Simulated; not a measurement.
Here is a job for the program.
Input:
```yaml
crystal:
  periodic: [false, false, false]
  atoms:
    - {symbol: As, position_ang: [-0.00000000, -0.00000000, -0.30848486]}
    - {symbol: O, position_ang: [0.00000000, 0.00000000, 1.27250003]}
basis:
  gaussian:
    orbitals: STO-3G
hamiltonian:
  xc: b3lyp
magnetization: {spin_polarized: true, initial_magnetization: 1}
```

### Question
Predict the number of basis functions from B3LYP/STO-3G.

### Answer
23

### Question
What <S^2> does B3LYP/STO-3G give?

### Answer
0.750

### Question
What is the computed total energy (B3LYP/STO-3G)?

### Answer
-2284.691769 Ha
